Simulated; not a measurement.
Hs II, 107 electrons, occupied as [Rn] 5f14 6d5 7s2. Method: Dirac Kohn-Sham, LDA (Slater exchange, Perdew-Wang correlation), spin-unpolarised, spherical densities, point nucleus; open shells are shared between the two j in proportion to 2j + 1; computed with a radial shooting solver on a logarithmic mesh with Libxc functionals.

Spin-orbit splittings of the eigenvalues, e(l+1/2) - e(l-1/2), with zeta = 2 splitting/(2l+1) and mean radii in bohr:

shell,occ.,splitting (eV),zeta (eV),<r> j=l-1/2,<r> j=l+1/2
2p,6,8857,5905,0.03383,0.04656
3p,6,2125,1416,0.1056,0.1283
3d,10,378.0,151.2,0.1095,0.1158
4p,6,596.5,397.7,0.2404,0.2825
4d,10,99.51,39.80,0.2743,0.2857
4f,14,28.82,8.234,0.2656,0.2709
5p,6,166.3,110.8,0.4974,0.5825
5d,10,23.85,9.538,0.6225,0.6493
5f,14,4.500,1.286,0.7935,0.8143
6p,6,30.91,20.61,1.110,1.359
6d,5,2.154,0.8618,1.879,2.019

Run time: the run behind this took 0.24 s of wall time on one thread (processor not recorded).
